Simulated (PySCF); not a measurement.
Intended: C₂H₇BO₃ (SMILES CCOB(O)O), singlet, at a GFN2-xTB geometry, PBE0/6-31G (PySCF).

The PySCF input:
```python
from pyscf import gto, scf, dft

mol = gto.Mole()
mol.atom = '''
    B     0.00358007    0.94078917   -0.03627497
    O     0.35223910    2.07074946   -0.71420560
    H    -0.23118648    2.82212367   -0.61747111
    O    -1.11742956    0.84713166    0.75205360
    H    -1.65363802    1.63463965    0.82691831
    O     0.84189382   -0.10755178   -0.16588391
    C     0.59971142   -1.35655157    0.45520704
    C    -0.37942245   -2.20484313   -0.34797258
    H     1.57411755   -1.85151259    0.51433405
    H     0.21032956   -1.19904386    1.46706028
    H    -0.01184711   -2.33618729   -1.36230898
    H    -0.49505395   -3.17868030    0.12020651
    H    -1.34598266   -1.70955166   -0.38648351
'''
mol.basis = '6-31g'
mol.verbose = 4
mol.build()

mf = dft.RKS(mol)
mf.xc = '0.25*HF + PBE, PBE'
mf.kernel()
```

It wrote (shortened):

```
PySCF version 2.14.0

[INPUT] verbose = 4
[INPUT] num. atoms = 13
[INPUT] num. electrons = 48
[INPUT] charge = 0
[INPUT] spin (= nelec alpha-beta = 2S) = 0
[INPUT] symmetry False subgroup None
[INPUT] Mole.unit = angstrom
[INPUT] Symbol           X                Y                Z      unit          X                Y                Z       unit  Magmom
[...]
nuclear repulsion = 241.629290515281
number of shells = 44
number of NR pGTOs = 160
number of NR cGTOs = 68
basis = 6-31g
ecp = {}

******** <class 'pyscf.dft.rks.RKS'> ********
method = RKS
initial guess = minao
damping factor = 0
level_shift factor = 0
DIIS = <class 'pyscf.scf.diis.CDIIS'>
diis_start_cycle = 1
diis_space = 8
diis_damp = 0
SCF conv_tol = 1e-09
SCF conv_tol_grad = None
SCF max_cycles = 50
direct_scf = True
direct_scf_tol = 1e-13
XC library pyscf.dft.libxc version 7.1.2
    S. Lehtola, C. Steigemann, M. J. T. Oliveira, and M. A. L. Marques,  SoftwareX 7, 1–5 (2018)
XC functionals = 0.25*HF + PBE, PBE
    J. P. Perdew, K. Burke, and M. Ernzerhof,  Phys. Rev. Lett. 77, 3865 (1996)
    J. P. Perdew, K. Burke, and M. Ernzerhof,  Phys. Rev. Lett. 78, 1396 (1997)
    J. P. Perdew, K. Burke, and M. Ernzerhof,  Phys. Rev. Lett. 77, 3865 (1996)
    J. P. Perdew, K. Burke, and M. Ernzerhof,  Phys. Rev. Lett. 78, 1396 (1997)
radial grids:
    Treutler-Ahlrichs [JCP 102, 346 (1995); DOI:10.1063/1.469408] (M4) radial grids

becke partition: Becke, JCP 88, 2547 (1988); DOI:10.1063/1.454033
pruning grids: <function nwchem_prune>
grids dens level: 3
symmetrized grids: False
atomic radii adjust function: <function treutler_atomic_radii_adjust>
small_rho_cutoff = 0
Set gradient conv threshold to 3.16228e-05
Initial guess from minao.
tot grids = 153184
init E= -341.578214818886
[...]
cycle= 1 E= -340.627527544824  delta_E= 0.951  |g|= 1.44  |ddm|= 3.36
[...]
cycle= 2 E= -340.415707136346  delta_E= 0.212  |g|= 1.79  |ddm|= 2.33
[...]
cycle= 3 E= -341.03495974935  delta_E= -0.619  |g|= 0.118  |ddm|= 1.39
[...]
cycle= 4 E= -341.037194823428  delta_E= -0.00224  |g|= 0.0611  |ddm|= 0.127
[...]
cycle= 5 E= -341.037893680414  delta_E= -0.000699  |g|= 0.0111  |ddm|= 0.047
[...]
cycle= 6 E= -341.037922784245  delta_E= -2.91e-05  |g|= 0.0018  |ddm|= 0.0106
[...]
cycle= 7 E= -341.037923625635  delta_E= -8.41e-07  |g|= 0.000335  |ddm|= 0.00203
[...]
cycle= 8 E= -341.037923659243  delta_E= -3.36e-08  |g|= 5.39e-05  |ddm|= 0.000525
[...]
cycle= 9 E= -341.037923659643  delta_E= -4e-10  |g|= 4.02e-05  |ddm|= 7.22e-05
[...]
cycle= 10 E= -341.037923659954  delta_E= -3.11e-10  |g|= 3.89e-06  |ddm|= 2.88e-05
[...]
Extra cycle  E= -341.037923659954  delta_E= 5.68e-13  |g|= 4.66e-06  |ddm|= 7.82e-06
converged SCF energy = -341.037923659954
```

Problem. Why isn't this the intended calculation, and what should change?

Solution. The exchange weights add up to more than one. The run ends without an error, but with the wrong result: -341.03792 Eh against -330.60467 Eh for the correct input (-10.43 Eh). Signs: functional in use 0.25*HF + PBE, PBE in place of pbe0. Mend: '0.25*HF + 0.75*PBE, PBE'.
```diff
 mf = dft.RKS(mol)
-mf.xc = '0.25*HF + PBE, PBE'
+mf.xc = 'pbe0'
 mf.kernel()
```
